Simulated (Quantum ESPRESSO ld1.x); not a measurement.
Question: The aim is the berkelium ion Bk3+ in [Rn] 5f8. This ld1.x (Quantum ESPRESSO 7.5) run was made with `OMP_NUM_THREADS=1 ld1.x < ld1.in > ld1.out`. Can the result be used? Name any fault.

```
 &input
    zed=97.0,
    iswitch=1,
    rel=1,
    dft='PBE',
    config='[Rn] 5f8',
    tr2=1e-2,
    prefix='ld1',
    max_out_wfc=37,
    file_charge='ld1.rho',
 /
```

Output (excerpt):

```
     Program LD1 v.7.5 starts

     --------------------------- All-electron run ----------------------------

     scalar relativistic calculation

     atomic number is 97.00
     dft =PBE   lsd =0 sic =0 latt =0  beta=0.20 tr2=1.0E-02
     Exchange-correlation= PBE
                           (   1   4   3   4   0   0   0)
     mesh =2149 r(mesh) = 100.41273 a.u. xmin = -8.00 dx = 0.00800
     1 Ry =  13.60569312 eV, c = 137.03599908

     n l     nl                  e(Ry)          e(Ha)          e(eV)
     1 0     1S 1( 2.00)     -9731.3186     -4865.6593   -132401.3342
     2 0     2S 1( 2.00)     -1859.0043      -929.5022    -25293.0424
     2 1     2P 1( 6.00)     -1511.7637      -755.8819    -20568.5936
     3 0     3S 1( 2.00)      -478.8306      -239.4153     -6514.8220
     3 1     3P 1( 6.00)      -383.7415      -191.8708     -5221.0697
     4 0     4S 1( 2.00)      -127.2712       -63.6356     -1731.6127
     4 1     4P 1( 6.00)       -96.3116       -48.1558     -1310.3864
     3 2     3D 1(10.00)      -308.5115      -154.2558     -4197.5129
     5 0     5S 1( 2.00)       -30.4941       -15.2470      -414.8932
     5 1     5P 1( 6.00)       -20.6865       -10.3433      -281.4547
     4 2     4D 1(10.00)       -67.6799       -33.8399      -920.8313
     6 0     6S 1( 2.00)        -6.0438        -3.0219       -82.2298
     5 2     5D 1(10.00)       -11.0495        -5.5247      -150.3355
     4 3     4F 1(14.00)       -38.1818       -19.0909      -519.4894
     6 1     6P 1( 6.00)        -3.7042        -1.8521       -50.3982
     5 3     5F 1( 8.00)        -2.3178        -1.1589       -31.5357

     final scf error:  6.1E-03 reached in   8 iterations

     Etot =  -64148.524091 Ry,  -32074.262046 Ha, -872785.133078 eV

     Ekin =   77496.266360 Ry,   38748.133180 Ha, 1054390.418270 eV
     Encl = -164087.326207 Ry,  -82043.663103 Ha,-2232521.805742 eV
     Eh   =   23481.078028 Ry,   11740.539014 Ha,  319476.341844 eV
     Exc  =   -1038.542272 Ry,    -519.271136 Ha,  -14130.087450 eV
```

Answer: No (inaccurate). The line at issue: tr2=1e-2. The cycle stops early, after 8 iterations, and the energy is off by +1.598 hartree against the sound run. The sound input gives -32075.860 hartree.

Of two timed runs behind this (1 unconverged or failed), the shorter lasted 0.7 s of wall time and the longer 0.82 s, on one thread (processor not recorded).
